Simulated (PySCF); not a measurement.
PySCF was given this input:
```python
from pyscf import gto, scf

mol = gto.Mole()
mol.atom = '''
    Se    0.00136488    0.00124916    0.68646471
    Cl    1.04133364    1.25945705   -0.69083200
    Cl   -1.04406340   -1.26195537   -0.68209743
'''
mol.basis = 'def2-svp'
mol.verbose = 5
mol.build()

mf = scf.RHF(mol)
mf.kernel()
mf.analyze()
```

Question: What total energy does HF/def2-SVP (PySCF) give?

Answer: -3318.2398 Eh

Question: Give the HOMO-LUMO gap at the level HF/def2-SVP.

Answer: 11.37 eV

Question: Predict the HOMO energy from HF/def2-SVP.

Answer: -9.76 eV
